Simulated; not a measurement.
Reactions of `FBBF`.

Program: an electronic-structure code. Geometries: PBE0-D4/def2-TZVP. ΔE: electronic, gas phase. CBS: MP2 limit from def2 TZ/QZ plus the TZ coupled-cluster correction, frozen cores. This one scheme is used for every species. DFT in def2-TZVPP. Each species was taken in one conformer, which may not be the lowest.

```json
{"reaction": "`FBBF` + `O[SiH2]S` → `O[SiH2]SBF` + `BF`", "PBE-D4 (kJ/mol)": "-114", "HF/CBS(def2) (kJ/mol)": "-107", "CCSD(T)/CBS(def2) (kJ/mol)": "-115"}
{"reaction": "`FBBF` + `O[SiH3]` → `FBO[SiH3]` + `BF`", "PBE-D4 (kJ/mol)": "-179", "HF/CBS(def2) (kJ/mol)": "-205", "CCSD(T)/CBS(def2) (kJ/mol)": "-191"}
{"reaction": "`FBBF` + `O[SiH2][SiH3]` → `FBO[SiH2][SiH3]` + `BF`", "PBE-D4 (kJ/mol)": "-182", "HF/CBS(def2) (kJ/mol)": "-205", "CCSD(T)/CBS(def2) (kJ/mol)": "-194"}
{"reaction": "`FBBF` + `CCO` → `CCOBF` + `BF`", "PBE-D4 (kJ/mol)": "-185", "HF/CBS(def2) (kJ/mol)": "-203", "CCSD(T)/CBS(def2) (kJ/mol)": "-195"}
{"reaction": "`FBBF` + `FCS` → `FBSCF` + `BF`", "PBE-D4 (kJ/mol)": "-117", "HF/CBS(def2) (kJ/mol)": "-110", "CCSD(T)/CBS(def2) (kJ/mol)": "-118"}
{"reaction": "`FBBF` + `[SiH3]S` → `FB[SiH2]S` + `BF`", "PBE-D4 (kJ/mol)": "-15", "HF/CBS(def2) (kJ/mol)": "-2", "CCSD(T)/CBS(def2) (kJ/mol)": "-11"}
```

Largest T1 diagnostic: 0.014, for `FBBF`.

Wall times of runs on species here (4 to 11 atoms): PBE-D4/def2-TZVPP single point (14 runs), 0.4 to 3.9 s each; PBE0-D4/def2-TZVP vibrational analysis (12 runs), 2.1 s to 2.3 min each. They ran on 2 to 4 threads of various AMD EPYC, Arm Neoverse and Intel Xeon processors (where recorded). Some hosts were shared, so the times are rough. The program was a development build.
